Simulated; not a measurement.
Rf+, configuration [Rn] 5f14 6d1 7s2.

Method: scalar-relativistic Kohn-Sham, r2SCAN, spin-polarised, spherical densities, finite nucleus; open shells are filled with parallel spins first (spin-orbit coupling, left out, can overturn this in heavy ions); meta-GGA in the generalised Kohn-Sham scheme; Fermi nuclear charge, rms radius 5.95 fm (estimated from 0.836 A^(1/3) + 0.57 fm); hard spherical wall at 8 bohr; computed with a radial shooting solver on a logarithmic mesh with Libxc functionals.

Energy parts (Ry):
total: -76930.8450
kinetic: 96227.4760
electron-nucleus: -199978.1105
Hartree: 28004.4315
exchange-correlation: -1184.6419

Orbitals (lengths in bohr, moments of r in powers of bohr):
| orbital | occ. | eigenvalue (Ry) | <r^4> |
|---|---|---|---|
| 1s up | 1 | -11599.34 | 9.869e-08 |
| 1s down | 1 | -11599.34 | 9.869e-08 |
| 2s up | 1 | -2282.915 | 0.00001262 |
| 2s down | 1 | -2282.913 | 0.00001262 |
| 2p up | 3 | -1798.707 | 0.00001339 |
| 2p down | 3 | -1798.706 | 0.00001339 |
| 3s up | 1 | -600.0056 | 0.0004442 |
| 3s down | 1 | -600.0059 | 0.0004442 |
| 3p up | 3 | -468.8269 | 0.0005949 |
| 3p down | 3 | -468.8272 | 0.0005949 |
| 3d up | 5 | -375.9687 | 0.0004709 |
| 3d down | 5 | -375.9680 | 0.0004709 |
| 4s up | 1 | -164.6480 | 0.008461 |
| 4s down | 1 | -164.6471 | 0.008461 |
| 4p up | 3 | -121.9435 | 0.01269 |
| 4p down | 3 | -121.9430 | 0.01269 |
| 4d up | 5 | -86.37636 | 0.01554 |
| 4d down | 5 | -86.37548 | 0.01554 |
| 4f up | 7 | -51.40783 | 0.01516 |
| 4f down | 7 | -51.40706 | 0.01516 |
| 5s up | 1 | -39.53622 | 0.1342 |
| 5s down | 1 | -39.53350 | 0.1342 |
| 5p up | 3 | -25.77234 | 0.2324 |
| 5p down | 3 | -25.77063 | 0.2324 |
| 5d up | 5 | -13.32426 | 0.4333 |
| 5d down | 5 | -13.32336 | 0.4330 |
| 5f up | 7 | -1.93953 | 2.282 |
| 5f down | 7 | -1.93119 | 2.213 |
| 6s up | 1 | -6.41374 | 3.096 |
| 6s down | 1 | -6.39984 | 3.057 |
| 6p up | 3 | -3.15697 | 8.644 |
| 6p down | 3 | -3.11860 | 8.474 |
| 6d up | 1 | -0.70615 | 79.88 |
| 6d down | 0 | -0.64457 | 83.04 |
| 6f up | 0 | 0.19155 | 704.9 |
| 6f down | 0 | 0.30746 | 576.4 |
| 7s up | 1 | -0.94144 | 146.3 |
| 7s down | 1 | -0.89666 | 157.8 |
| 7p up | 0 | -0.43986 | 367.0 |
| 7p down | 0 | -0.40618 | 352.2 |
| 7d up | 0 | 0.09169 | 797.1 |
| 7d down | 0 | 0.19703 | 671.4 |

The highest occupied level is 6d up at -9.608 eV. The density falls to 0.001 e/bohr^3 at r = 4.57 bohr. Spin moment in Bohr magnetons: 1. Summed over all electrons, <r^2> = 71.11 bohr^2, which gives a Langevin (diamagnetic) susceptibility term of -56.3 x 10^-6 cm^3/mol. The electron density at the nucleus is 1.95e+07 e/bohr^3 (large components only). The pressure on the wall is 0.0779 GPa. The spin density at the nucleus is 9.96 e/bohr^3 (1s 0.23, 2s -1.50, 3s 0.91, 4s 1.25, 5s 0.74, 6s -31.85, 7s 40.18).

Timing: the calculation behind this took 0.44 s of wall time on one thread (processor not recorded).
